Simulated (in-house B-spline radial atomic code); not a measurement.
Orbital energies and mean radii along the 48-electron series, configuration [Kr] 4d10 4f2. The effective charge is n√(-2ε), a non-relativistic measure. Computed with a radial B-spline atomic code at the basis-set limit: Dirac-Hartree-Fock, average of the configuration, finite nuclei.

For ions that NIST doesn't list, the configuration is carried over from the isoelectronic series.

```json
{"ion": "Cf50+", "Z": "98", "energy of 4s1/2 (Eh)": "-146.42", "mean radius of 4s1/2 (bohr)": "0.2747", "energy of 4f5/2 (Eh)": "-99.324", "mean radius of 4f5/2 (bohr)": "0.26951", "energy of 4p3/2 (Eh)": "-125.02", "mean radius of 4p3/2 (bohr)": "0.30001", "energy of 3d5/2 (Eh)": "-244.47", "mean radius of 3d5/2 (bohr)": "0.12856", "effective charge of 4s1/2": "68.45"}
{"ion": "Es51+", "Z": "99", "energy of 4s1/2 (Eh)": "?", "mean radius of 4s1/2 (bohr)": "?", "energy of 4f5/2 (Eh)": "?", "mean radius of 4f5/2 (bohr)": "?", "energy of 4p3/2 (Eh)": "?", "mean radius of 4p3/2 (bohr)": "?", "energy of 3d5/2 (Eh)": "?", "mean radius of 3d5/2 (bohr)": "?", "effective charge of 4s1/2": "?"}
{"ion": "Fm52+", "Z": "100", "energy of 4s1/2 (Eh)": "-156.95", "mean radius of 4s1/2 (bohr)": "0.2658", "energy of 4f5/2 (Eh)": "-106.72", "mean radius of 4f5/2 (bohr)": "0.26113", "energy of 4p3/2 (Eh)": "-133.49", "mean radius of 4p3/2 (bohr)": "0.29157", "energy of 3d5/2 (Eh)": "-259.42", "mean radius of 3d5/2 (bohr)": "0.12542", "effective charge of 4s1/2": "70.869"}
{"ion": "Md53+", "Z": "101", "energy of 4s1/2 (Eh)": "-162.4", "mean radius of 4s1/2 (bohr)": "0.26149", "energy of 4f5/2 (Eh)": "-110.51", "mean radius of 4f5/2 (bohr)": "0.25713", "energy of 4p3/2 (Eh)": "-137.83", "mean radius of 4p3/2 (bohr)": "0.28752", "energy of 3d5/2 (Eh)": "-267.05", "mean radius of 3d5/2 (bohr)": "0.1239", "effective charge of 4s1/2": "72.089"}
{"ion": "No54+", "Z": "102", "energy of 4s1/2 (Eh)": "-167.97", "mean radius of 4s1/2 (bohr)": "0.25727", "energy of 4f5/2 (Eh)": "-114.37", "mean radius of 4f5/2 (bohr)": "0.25326", "energy of 4p3/2 (Eh)": "-142.24", "mean radius of 4p3/2 (bohr)": "0.28356", "energy of 3d5/2 (Eh)": "-274.8", "mean radius of 3d5/2 (bohr)": "0.12242", "effective charge of 4s1/2": "73.315"}
{"ion": "Lr55+", "Z": "103", "energy of 4s1/2 (Eh)": "-173.66", "mean radius of 4s1/2 (bohr)": "0.25314", "energy of 4f5/2 (Eh)": "-118.29", "mean radius of 4f5/2 (bohr)": "0.2495", "energy of 4p3/2 (Eh)": "-146.72", "mean radius of 4p3/2 (bohr)": "0.2797", "energy of 3d5/2 (Eh)": "-282.65", "mean radius of 3d5/2 (bohr)": "0.12097", "effective charge of 4s1/2": "74.547"}
{"ion": "Rf56+", "Z": "104", "energy of 4s1/2 (Eh)": "?", "mean radius of 4s1/2 (bohr)": "?", "energy of 4f5/2 (Eh)": "?", "mean radius of 4f5/2 (bohr)": "?", "energy of 4p3/2 (Eh)": "?", "mean radius of 4p3/2 (bohr)": "?", "energy of 3d5/2 (Eh)": "?", "mean radius of 3d5/2 (bohr)": "?", "effective charge of 4s1/2": "?"}
{"ion": "Db57+", "Z": "105", "energy of 4s1/2 (Eh)": "-185.45", "mean radius of 4s1/2 (bohr)": "0.24512", "energy of 4f5/2 (Eh)": "-126.33", "mean radius of 4f5/2 (bohr)": "0.24231", "energy of 4p3/2 (Eh)": "-155.9", "mean radius of 4p3/2 (bohr)": "0.27227", "energy of 3d5/2 (Eh)": "-298.69", "mean radius of 3d5/2 (bohr)": "0.11817", "effective charge of 4s1/2": "77.034"}
{"ion": "Sg58+", "Z": "106", "energy of 4s1/2 (Eh)": "-191.54", "mean radius of 4s1/2 (bohr)": "0.24123", "energy of 4f5/2 (Eh)": "-130.44", "mean radius of 4f5/2 (bohr)": "0.23886", "energy of 4p3/2 (Eh)": "-160.6", "mean radius of 4p3/2 (bohr)": "0.26869", "energy of 3d5/2 (Eh)": "-306.87", "mean radius of 3d5/2 (bohr)": "0.11682", "effective charge of 4s1/2": "78.29"}
{"ion": "Bh59+", "Z": "107", "energy of 4s1/2 (Eh)": "-197.77", "mean radius of 4s1/2 (bohr)": "0.23741", "energy of 4f5/2 (Eh)": "-134.62", "mean radius of 4f5/2 (bohr)": "0.23552", "energy of 4p3/2 (Eh)": "-165.37", "mean radius of 4p3/2 (bohr)": "0.26519", "energy of 3d5/2 (Eh)": "-315.16", "mean radius of 3d5/2 (bohr)": "0.1155", "effective charge of 4s1/2": "79.553"}
{"ion": "Hs60+", "Z": "108", "energy of 4s1/2 (Eh)": "-204.14", "mean radius of 4s1/2 (bohr)": "0.23365", "energy of 4f5/2 (Eh)": "-138.86", "mean radius of 4f5/2 (bohr)": "0.23226", "energy of 4p3/2 (Eh)": "-170.21", "mean radius of 4p3/2 (bohr)": "0.26178", "energy of 3d5/2 (Eh)": "-323.56", "mean radius of 3d5/2 (bohr)": "0.1142", "effective charge of 4s1/2": "80.825"}
{"ion": "Mt61+", "Z": "109", "energy of 4s1/2 (Eh)": "?", "mean radius of 4s1/2 (bohr)": "?", "energy of 4f5/2 (Eh)": "?", "mean radius of 4f5/2 (bohr)": "?", "energy of 4p3/2 (Eh)": "?", "mean radius of 4p3/2 (bohr)": "?", "energy of 3d5/2 (Eh)": "?", "mean radius of 3d5/2 (bohr)": "?", "effective charge of 4s1/2": "?"}
{"ion": "Ds62+", "Z": "110", "energy of 4s1/2 (Eh)": "-217.32", "mean radius of 4s1/2 (bohr)": "0.22637", "energy of 4f5/2 (Eh)": "-147.54", "mean radius of 4f5/2 (bohr)": "0.22601", "energy of 4p3/2 (Eh)": "-180.11", "mean radius of 4p3/2 (bohr)": "0.25518", "energy of 3d5/2 (Eh)": "-340.69", "mean radius of 3d5/2 (bohr)": "0.11169", "effective charge of 4s1/2": "83.392"}
{"ion": "Rg63+", "Z": "111", "energy of 4s1/2 (Eh)": "-224.14", "mean radius of 4s1/2 (bohr)": "0.22281", "energy of 4f5/2 (Eh)": "-151.97", "mean radius of 4f5/2 (bohr)": "0.22301", "energy of 4p3/2 (Eh)": "-185.18", "mean radius of 4p3/2 (bohr)": "0.252", "energy of 3d5/2 (Eh)": "-349.42", "mean radius of 3d5/2 (bohr)": "0.11048", "effective charge of 4s1/2": "84.691"}
{"ion": "Cn64+", "Z": "112", "energy of 4s1/2 (Eh)": "-231.12", "mean radius of 4s1/2 (bohr)": "0.21932", "energy of 4f5/2 (Eh)": "-156.47", "mean radius of 4f5/2 (bohr)": "0.22009", "energy of 4p3/2 (Eh)": "-190.31", "mean radius of 4p3/2 (bohr)": "0.24888", "energy of 3d5/2 (Eh)": "-358.26", "mean radius of 3d5/2 (bohr)": "0.10929", "effective charge of 4s1/2": "85.998"}
{"ion": "Fl66+", "Z": "114", "energy of 4s1/2 (Eh)": "-245.56", "mean radius of 4s1/2 (bohr)": "0.2125", "energy of 4f5/2 (Eh)": "-165.66", "mean radius of 4f5/2 (bohr)": "0.21446", "energy of 4p3/2 (Eh)": "-200.8", "mean radius of 4p3/2 (bohr)": "0.24286", "energy of 3d5/2 (Eh)": "-376.26", "mean radius of 3d5/2 (bohr)": "0.10699", "effective charge of 4s1/2": "88.644"}
{"ion": "Mc67+", "Z": "115", "energy of 4s1/2 (Eh)": "-253.04", "mean radius of 4s1/2 (bohr)": "0.20917", "energy of 4f5/2 (Eh)": "-170.36", "mean radius of 4f5/2 (bohr)": "0.21175", "energy of 4p3/2 (Eh)": "-206.16", "mean radius of 4p3/2 (bohr)": "0.23994", "energy of 3d5/2 (Eh)": "-385.42", "mean radius of 3d5/2 (bohr)": "0.10587", "effective charge of 4s1/2": "89.984"}
{"ion": "Lv68+", "Z": "116", "energy of 4s1/2 (Eh)": "-260.69", "mean radius of 4s1/2 (bohr)": "0.2059", "energy of 4f5/2 (Eh)": "-175.11", "mean radius of 4f5/2 (bohr)": "0.20911", "energy of 4p3/2 (Eh)": "-211.59", "mean radius of 4p3/2 (bohr)": "0.23709", "energy of 3d5/2 (Eh)": "-394.69", "mean radius of 3d5/2 (bohr)": "0.10478", "effective charge of 4s1/2": "91.335"}
{"ion": "Ts69+", "Z": "117", "energy of 4s1/2 (Eh)": "-268.53", "mean radius of 4s1/2 (bohr)": "0.20267", "energy of 4f5/2 (Eh)": "-179.93", "mean radius of 4f5/2 (bohr)": "0.20653", "energy of 4p3/2 (Eh)": "-217.1", "mean radius of 4p3/2 (bohr)": "0.23429", "energy of 3d5/2 (Eh)": "-404.07", "mean radius of 3d5/2 (bohr)": "0.1037", "effective charge of 4s1/2": "92.697"}
{"ion": "Og70+", "Z": "118", "energy of 4s1/2 (Eh)": "-276.55", "mean radius of 4s1/2 (bohr)": "0.19948", "energy of 4f5/2 (Eh)": "-184.82", "mean radius of 4f5/2 (bohr)": "0.20402", "energy of 4p3/2 (Eh)": "-222.68", "mean radius of 4p3/2 (bohr)": "0.23156", "energy of 3d5/2 (Eh)": "-413.55", "mean radius of 3d5/2 (bohr)": "0.10265", "effective charge of 4s1/2": "94.073"}
```

Q: Fill in the row of Es51+.

A: energy of 4s1/2 (Eh): -151.63; mean radius of 4s1/2 (bohr): 0.2702; energy of 4f5/2 (Eh): -102.99; mean radius of 4f5/2 (bohr): 0.26525; energy of 4p3/2 (Eh): -129.22; mean radius of 4p3/2 (bohr): 0.29574; energy of 3d5/2 (Eh): -251.89; mean radius of 3d5/2 (bohr): 0.12697; effective charge of 4s1/2: 69.657.

Q: Fill in the row of Rf56+.

A: energy of 4s1/2 (Eh): -179.49; mean radius of 4s1/2 (bohr): 0.24909; energy of 4f5/2 (Eh): -122.28; mean radius of 4f5/2 (bohr): 0.24585; energy of 4p3/2 (Eh): -151.27; mean radius of 4p3/2 (bohr): 0.27594; energy of 3d5/2 (Eh): -290.61; mean radius of 3d5/2 (bohr): 0.11956; effective charge of 4s1/2: 75.787.

Q: Fill in the row of Mt61+.

A: energy of 4s1/2 (Eh): -210.66; mean radius of 4s1/2 (bohr): 0.22998; energy of 4f5/2 (Eh): -143.17; mean radius of 4f5/2 (bohr): 0.22909; energy of 4p3/2 (Eh): -175.12; mean radius of 4p3/2 (bohr): 0.25844; energy of 3d5/2 (Eh): -332.07; mean radius of 3d5/2 (bohr): 0.11293; effective charge of 4s1/2: 82.104.

Q: How does the screening of 4s1/2 change?

A: Z less the effective charge goes from 29.55 at Z = 98 to 23.93 at Z = 118.

Cost: 20 timed runs behind this needed 0.51 to 1.4 s of wall time each (median 0.77 s), on one thread (processor not recorded).
